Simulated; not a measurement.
Start from `C[O][Sn]([OH])([F])[Cl]` and change one atom or group to get `C[O][Sn]([F])([Cl])[N](C)C`.

PBE0-D4/def2-TZVP geometries, multiplicity 1. Each molecule was computed in one conformer, which needn't be the lowest.

Elements past krypton have def2 core potentials.

```
                             property  `C[O][Sn]([OH])([F])[Cl]`
  LUMO energy (B3LYP/def2-TZVPP) / eV                      -2.68
   LUMO energy (PBE0/def2-TZVPP) / eV                      -2.34
    LUMO energy (PBE/def2-TZVPP) / eV                      -3.30
  HOMO–LUMO gap (PBE/def2-TZVPP) / eV                       3.75
 HOMO–LUMO gap (PBE0/def2-TZVPP) / eV                       6.37
HOMO energy (ωB97M-V/def2-TZVPP) / eV                     -11.13
```

Task: What does the change do to each property? (Best estimate.)

Result: Computed: 
```csv
property,`C[O][Sn]([F])([Cl])[N](C)C`,shift
LUMO energy (B3LYP/def2-TZVPP) / eV,-2.12,0.56
LUMO energy (PBE0/def2-TZVPP) / eV,-1.80,0.54
LUMO energy (PBE/def2-TZVPP) / eV,-2.78,0.52
HOMO–LUMO gap (PBE/def2-TZVPP) / eV,2.89,-0.86
HOMO–LUMO gap (PBE0/def2-TZVPP) / eV,5.22,-1.15
HOMO energy (ωB97M-V/def2-TZVPP) / eV,-9.34,1.79
```

With PBE0 the HOMO rises by 1.69 eV and the LUMO rises by 0.54 eV, so the gap narrows by about 1.15 eV. PBE moves the HOMO by 1.39 eV and ωB97M-V by 1.79 eV.

B3LYP here is the variant with VWN-RPA as its local correlation; programs differ in this.

Positive LUMOs are unbound, so they and the gaps depend on the basis.

Wall-clock times of runs on species here (10 to 17 atoms): PBE0-D4/def2-TZVPP single point (2 runs), 1.7 to 2.4 s each; PBE0-D4/def2-TZVP relaxation (2 runs), 22 to 61 s each. They ran on one NVIDIA H100 GPU, with 2 to 3 threads of AMD EPYC 7R13 (where recorded). Some hosts and some GPUs were shared with other jobs. The program was a development build.
